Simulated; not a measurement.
Species: Cn. Configuration: [Rn] 5f14 6d10 7s2 (a chosen configuration; the ground configuration is not known). Calculated with a radial shooting solver on a logarithmic mesh with Libxc functionals: non-relativistic Kohn-Sham, r2SCAN, spin-polarised, spherical densities, point nucleus; meta-GGA in the generalised Kohn-Sham scheme; relativity is left out, which matters for an element this heavy.

Local quantities along the radius. ELF = 1/(1 + alpha^2) is the electron localisation function; alpha = (tau - tau_W)/tau_unif compares the Pauli kinetic energy density with that of the uniform gas (summed over spins); s = |grad rho|/(2 (3 pi^2)^(1/3) rho^(4/3)) is the reduced gradient; 4 pi r^2 rho is in e/bohr.

r (bohr),ELF,alpha,s,4 pi r^2 rho
0.0008483,0.999,0.02710,0.3829,7.633
0.001168,0.999,0.02984,0.3920,13.48
0.001622,0.999,0.03422,0.4052,23.46
0.002233,0.998,0.04119,0.4235,38.81
0.003076,0.997,0.05318,0.4495,61.00
0.004236,0.994,0.07559,0.4865,89.43
0.005833,0.985,0.1221,0.5385,119.4
0.008033,0.949,0.2314,0.6061,141.4
0.01115,0.787,0.5199,0.6685,146.2
0.01536,0.450,1.105,0.6216,138.7
0.02115,0.350,1.364,0.3851,145.7
0.02912,0.575,0.8601,0.2613,184.2
0.04011,0.696,0.6612,0.3464,215.9
0.05523,0.494,1.012,0.4052,200.1
0.07667,0.438,1.133,0.2384,198.0
0.1056,0.651,0.7321,0.2807,220.1
0.1454,0.434,1.142,0.3687,175.3
0.2002,0.518,0.9640,0.1784,170.4
0.2758,0.686,0.6767,0.4138,147.5
0.3798,0.242,1.768,0.3893,72.06
0.523,0.686,0.6770,0.2145,79.09
0.726,0.518,0.9648,0.5336,48.40
0.9998,0.389,1.253,0.4100,24.39
1.377,0.680,0.6860,0.5049,16.57
1.896,0.484,1.032,0.8294,7.161
2.611,0.260,1.686,1.096,2.393
3.596,0.350,1.362,1.386,0.8421
4.992,0.642,0.7475,2.462,0.2295
6.874,0.774,0.5408,5.969,0.03212
9.467,0.648,0.7366,20.00,0.001616

On this mesh the ELF has minima near r = 0.021, 0.065, 0.17, 0.38, 0.85, 2.6 bohr, which separate the shells, and maxima near 0.040 (0.70), 0.11 (0.65), 0.28 (0.69), 0.62 (0.69), 1.4 (0.68), 6.9 (0.77).

The run behind this took 0.34 s (wall time) on one thread of Arm Neoverse V2. The host was shared with other jobs, which can slow a run.
